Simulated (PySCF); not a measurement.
Stepwise substitution at one centre (In OCH3-C2H5). Isolated molecules, 0 K electronic values unless said otherwise. One relaxed conformer stands for each flexible species; it need not be the lowest. Strings in code marks are SMILES.

The S1–T1 gap (TDA) from two functionals at the same geometries (CAM-B3LYP-D3(BJ)/def2-SVP), both in PySCF: PBE-D3(BJ)/def2-TZVP and TPSSh-D3(BJ)/def2-TZVP. Excitations are Tamm–Dancoff values on a coarser integration grid. The basis has no diffuse functions, so Rydberg states are missing or too high.

| species | PBE-D3(BJ)/def2-TZVP (eV) |
|---|---|
| 0 of 3 OCH3 replaced by C2H5 (`C[O][In]([O]C)[O]C`) | 0.27 |
| 1 of 3 OCH3 replaced by C2H5 (`C[CH2][In]([O]C)[O]C`) | 0.24 |
| 2 of 3 OCH3 replaced by C2H5 (`[CH2]([In]([O]C)[CH2]C)C`) | 0.30 |
| 3 of 3 OCH3 replaced by C2H5 | 0.20 |

What does TPSSh-D3(BJ)/def2-TZVP give for each?


- 0 of 3 OCH3 replaced by C2H5 (`C[O][In]([O]C)[O]C`): 0.29
- 1 of 3 OCH3 replaced by C2H5 (`C[CH2][In]([O]C)[O]C`): 0.32
- 2 of 3 OCH3 replaced by C2H5 (`[CH2]([In]([O]C)[CH2]C)C`): 0.25
- 3 of 3 OCH3 replaced by C2H5: 0.20
Over these rows, drawn at random from the members with no instability flagged (it was tested for open shells, ions and some series alone), PBE minus TPSSh-D3(BJ): mean -0.02 eV, from -0.08 eV to +0.05 eV.
